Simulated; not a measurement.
Reactions of `C=CCC[SiH3]`.

Program: an electronic-structure code. Geometries: PBE0-D4/def2-TZVP. ΔE: electronic, gas phase. CCSD(T)/CBS adds triple-zeta CCSD(T) − MP2 to the extrapolated MP2 energy (def2 sets, frozen cores). This one scheme is used for every species. Double bonds are as drawn, so ΔE can hold a change between cis and trans. DFT in def2-TZVPP. For Ga outer-core shells are correlated without core-valence functions, which leaves a few kJ/mol of doubt a bond. Scalar relativity is left out up to krypton. One conformer a species, not always the lowest.

| reaction | HF/CBS(def2) (eV) | ωB97M-V (eV) | B2PLYP (eV) | ωB97X-V (eV) |
| --- | --- | --- | --- | --- |
| `C=CCC[SiH3]` + `O=CN[SiH3]` → `C=CN([SiH3])C=O` + `CC[SiH3]` | 0.21 | 0.15 | 0.12 | 0.14 |
| `C=CCC[SiH3]` + `CC(=N)[SiH3]` → `C/C([SiH3])=N\[SiH3]` + `C=CCC` | -0.50 | -0.35 | -0.43 | -0.35 |
| `C=CCC[SiH3]` + `OBS` → `[SiH3]OBS` + `C=CCC` | -1.24 | -0.94 | -1.03 | -0.95 |
| `C=CCC[SiH3]` + `FCS` → `C=CCC(F)S` + `C[SiH3]` | -0.21 | -0.26 | -0.25 | -0.25 |
| `C=CCC[SiH3]` + H₂O → `C=CCCO` + SiH₄ | 0.60 | 0.73 | 0.70 | 0.68 |
| `C=CCC[SiH3]` + `N=C1C[SiH2]1` → `[SiH3]/N=C1\C[SiH2]1` + `C=CCC` | -0.59 | -0.44 | -0.52 | -0.44 |
| `C=CCC[SiH3]` + `[GaH3]` → `[SiH3]C[CH2][GaH2]` + `C=C` | 0.06 | -0.16 | -0.16 | -0.12 |
| `C=CCC[SiH3]` + CH₄ → `C=CCCC` + SiH₄ | 0.25 | 0.40 | 0.35 | 0.36 |
| `C=CCC[SiH3]` + `[OH][GaH][F]` → `[F][GaH][O][SiH3]` + `C=CCC` | -1.51 | -1.16 | -1.25 | -1.18 |
| `C=CCC[SiH3]` + `BN[SiH3]` → `BN([SiH3])C=C` + `CC[SiH3]` | 0.19 | 0.13 | 0.11 | 0.13 |

(1) Give the CCSD(T)/CBS values in the same order. (Estimate.)

Largest T1 diagnostic: 0.015, for `O=CN[SiH3]`.

Results:

(1) The calculation gave: 0.16, -0.35, -0.97, -0.25, 0.80, -0.45, -0.25, 0.38, -1.18, 0.14 eV.

Wall-clock times of runs on species here (3 to 15 atoms): PBE0-D4/def2-TZVPP single point (26 runs), 0.2 to 15 s each on 2 to 4 threads, plus one NVIDIA H100 GPU for 2 of the runs; PBE0-D4/def2-TZVP vibrational analysis (19 runs), 0.8 s to 3.8 min each on 2 to 4 threads, plus one NVIDIA H100 GPU for 2 of the runs. They ran on various AMD EPYC, Arm Neoverse and Intel Xeon processors (where recorded). Some hosts and some GPUs were shared, and the program was a development build.
